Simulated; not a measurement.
# Relative stability

The two ends of one reaction step of CH6ClNSi, closed shell (PBE0-D4/def2-TZVP).

A:

```
10
angstrom
Si 1.0970 -0.6797 -0.0035
H -0.2235 -1.0059 -2.9724
N -0.0902 -0.2092 0.8954
C -0.8003 0.9370 1.3451
H -0.7674 -1.0812 -2.4653
H 1.4264 -2.1028 -0.1263
Cl 2.4110 0.4048 -1.1324
H -0.7795 0.9864 2.4398
H -0.4178 1.8896 0.9600
H -1.8559 0.8610 1.0597
```

B:

```csv
atom,x (Å),y (Å),z (Å)
Si1,0.7782,-0.8343,-0.7712
H2,0.4908,-1.5087,-2.0555
N3,-0.5999,0.0450,-0.3153
C4,-0.7520,0.7012,0.9681
H5,-1.1556,0.4575,-1.0486
H6,1.1339,-1.7632,0.3240
Cl7,2.4805,0.3116,-1.0775
H8,-0.2009,0.1435,1.7290
H9,-0.3735,1.7297,0.9734
H10,-1.8016,0.7177,1.2737
```

Computed with an electronic-structure code (basis: def2-TZVPP); correlated methods freeze the cores. B3LYP uses VWN-RPA correlation.

(1) Which structure is lower at CCSD(T), and by how much? (To be estimated.)

No T1 diagnostic of these runs exceeds 0.015.

Results:

(1) Computed: B, by 56.88 kcal/mol (electronic energy, against the other). By their contacts, A is a complex of CH₄ClNSi ([CH3][N][SiH][Cl]) + H₂ and B is CH₆ClNSi ([CH3][NH][SiH2][Cl]).

All methods give the same order:

```
      method  E(B) − E(A) (kcal/mol)
       SPW92                  -57.72
      PBE-D4                  -51.79
     BLYP-D4                  -48.35
   r2SCAN-D4                  -55.37
      B97M-V                  -55.98
     PBE0-D4                  -58.52
    B3LYP-D4                  -54.45
  r2SCAN0-D4                  -60.18
    BHLYP-D4                  -61.69
CAM-B3LYP-D4                  -58.78
     wB97X-V                  -60.55
     wB97M-V                  -58.19
      B2PLYP                  -54.94
    PBE-QIDH                  -60.78
  RPA on PBE                  -54.92
          HF                  -66.49
         MP2                  -55.67
        CCSD                  -59.49
     CCSD(T)                  -56.88
```

Labels in which every atom is bracketed show which atoms are joined, not bond orders.

For scale, one of the runs: CCSD(T)/def2-TZVPP, 230 basis functions, launched by `dft run in.yaml --threads 4 --pin off --events-out ev --progress --plain --max-ram 9574MiB`. Hardware: 4 CPU threads of an Intel Xeon 6975P-C, shared host. Wall time 20 s; peak host memory 4.2 GiB.
